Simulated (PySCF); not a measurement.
Excitation energies in several basis sets

Species: CH7FSSi2.
SMILES: `F[SiH2]SC[SiH3]`

TDDFT with PBE0 (PySCF), vertical singlets, core orbitals frozen in the response, spherical d and f functions. Isolated species at its PBE0-D3(BJ)/def2-SVP geometry (one conformer only).

```tsv
basis	functions	diffuse	S1 (eV)	S2 (eV)	S3 (eV)	S4 (eV)	S5 (eV)	LUMO (eV)	α (au)
6-31G*	96	no	5.67	6.63	6.73	7.38	7.59	0.03	70.1
6-31+G*	116	yes	5.43	6.20	6.31	6.50	6.94	-0.49	79.1
def2-SVP	117	no	5.80	6.79	6.84	7.39	7.67	0.09	73.5
def2-SVPD	174	yes	5.47	6.21	6.38	6.76	7.08	-0.38	87.8
aug-cc-pVDZ	190	yes	5.38	6.09	6.21	6.39	6.71	-0.53	89.0
def2-TZVP	215	no	5.41	6.34	6.46	6.98	7.25	-0.32	83.0
def2-TZVPD	272	yes	5.29	6.10	6.24	6.57	6.85	-0.55	88.8
```

Q: Compare the sets with the largest diffuse one.

A: States are compared by their number. Against the largest diffuse basis here (def2-TZVPD, itself not a converged limit), sets without diffuse functions differ by up to 0.50 eV in S1 and 0.82 eV in S5; the smaller diffuse sets differ by up to 0.18 and 0.22 eV. State by state, the largest deviation of a set without diffuse functions is S1 0.50, S2 0.69, S3 0.61, S4 0.82, S5 0.82 eV. The same number needn't mean the same state in each row. Against def2-TZVPD the polarisability deviates by -21% in 6-31G*, -11% in 6-31+G*, -17% in def2-SVP, -1% in def2-SVPD, 0% in aug-cc-pVDZ, -7% in def2-TZVP. A single + in a Pople set puts diffuse functions on heavy atoms only.

Without π bonds the low states may be Rydberg-like; a valence basis with one diffuse set may place them up to an eV too high.

Wall-clock times with 12 atoms in the input: TDDFT PBE0/6-31G*, 10 s; TDDFT PBE0/6-31+G*, 11 s; TDDFT PBE0/def2-SVP, 12 s; TDDFT PBE0/aug-cc-pVDZ, 39 s; TDDFT PBE0/def2-SVPD, 41 s; TDDFT PBE0/def2-TZVP, 46 s; TDDFT PBE0/def2-TZVPD, 56 s. They ran on one thread of Arm Neoverse V1 or Arm Neoverse V2. The times give a sense of scale, and aren't a controlled comparison. The hosts were shared with other jobs, which can slow a run.
